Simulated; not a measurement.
Consider the cleavage of the Al–Ge bond: `[CH3][AlH][GeH2][CH3]` + `[SiH3][TeH]` → `[CH3][AlH][Te][SiH3]` + `[CH3][GeH3]`.

Isolated molecules relaxed with PBE0-D4/def2-TZVP; ΔE leaves out vibrations. CCSD(T)/CBS adds triple-zeta CCSD(T) − MP2 to the extrapolated MP2 energy (def2 sets, frozen cores). DFT in def2-TZVPP. B3LYP here is the variant with VWN-RPA as its local correlation; programs differ in this. def2 core potentials past Kr. For Ge, Te outer-core shells are correlated without core-valence functions, which leaves a few kJ/mol of doubt a bond. Scalar relativity is left out up to krypton. Each species was taken in one conformer, which may not be the lowest.

`[CH3][AlH][GeH2][CH3]`:

Cartesian coordinates in Å:
```
C 2.038 -0.109 -1.226
Al 0.291 -0.983 -1.295
Ge -1.467 -0.370 0.350
C -0.914 0.994 1.658
H 2.723 -0.449 -2.006
H 1.929 0.978 -1.320
H 2.516 -0.282 -0.256
H -0.021 -2.090 -2.398
H -1.944 -1.614 1.138
H -2.734 0.154 -0.371
H -0.627 1.914 1.147
H -0.059 0.640 2.235
H -1.731 1.217 2.345
```

`[SiH3][TeH]`:

Z-matrix (Å, degrees):
```
Si
Te 1 2.494
H 1 1.484 2 111.4
H 1 1.484 2 111.4 3 122.4
H 1 1.484 2 104.9 3 -118.8
H 2 1.658 1 91.7 3 -60.9
```

`[CH3][AlH][Te][SiH3]`:

Z-matrix (Å, degrees):
```
C
Al 1 1.948
H 1 1.095 2 109.8
H 1 1.095 2 109.9 3 117.0
H 1 1.091 2 114.3 3 -121.3
Te 2 2.532 1 122.7 3 117.6
H 2 1.585 1 122.5 3 -62.3
Si 6 2.494 2 93.5 1 0.2
H 8 1.484 6 107.1 2 179.7
H 8 1.485 6 111.2 2 60.4
H 8 1.485 6 111.2 2 -61.0
```

`[CH3][GeH3]`:

Z-matrix (Å, degrees):
```
C
Ge 1 1.953
H 1 1.091 2 110.3
H 1 1.090 2 110.3 3 120.0
H 1 1.090 2 110.3 3 -120.0
H 2 1.539 1 110.4 3 -59.8
H 2 1.539 1 110.4 3 60.2
H 2 1.539 1 110.4 3 -179.8
```

Task: Is it downhill or uphill in electronic energy at CCSD(T)/CBS, and by how much? (Best estimate.)

Result: the program gave: Downhill: ΔE = -113.0 kJ/mol.

Task: What do these levels give: PBE-D4, PBE0-D4, B3LYP-D4, ωB97X-V, B2PLYP, PBE, PBE0, HF/def2-TZVPP, MP2/def2-TZVPP, CCSD(T)/def2-TZVPP, MP2/def2-QZVPP, MP2/CBS(def2)? (An estimate is asked.)

Result: The calculation gave: PBE-D4 -103.3, PBE0-D4 -108.8, B3LYP-D4 -106.6, ωB97X-V -108.8, B2PLYP -109.1, PBE -99.9, PBE0 -105.8, HF/def2-TZVPP -115.0, MP2/def2-TZVPP -122.4, CCSD(T)/def2-TZVPP -109.8, MP2/def2-QZVPP -124.3, MP2/CBS(def2) -125.6 kJ/mol.

Largest T1 diagnostic among the species: 0.011.

The D4 term adds −5.7 kJ/mol with B3LYP and −3.0 kJ/mol with PBE0; it sums over pairs of atoms, weighted by their polarisabilities, and B3LYP, whose exchange is more repulsive, gets the larger term. From PBE to PBE0 (25 % exact exchange), in def2-TZVPP and without D4, ΔE moves by −5.9 kJ/mol.

Wall times of runs on species here (6 to 13 atoms): PBE-D4/def2-TZVPP single point (4 runs), 1.8 to 3.3 s each on 2 to 4 threads; PBE0-D4/def2-TZVPP single point (4 runs), 1.9 to 5.5 s each on 2 to 4 threads; wB97X-V/def2-TZVPP single point (4 runs), 6 to 12 s each on 2 to 4 threads; PBE0-D4/def2-TZVP relaxation (4 runs), 9.5 to 31 s each on 2 to 4 threads; PBE0-D4/def2-TZVP vibrational analysis (2 runs), 53 to 84 s each on 2 threads; CCSD(T)/def2-TZVPP single point (4 runs), 27 s to 4.3 min each on 2 to 4 threads. The processor was Arm Neoverse V1 (where recorded). Some hosts were shared with other jobs. The program was a development build.
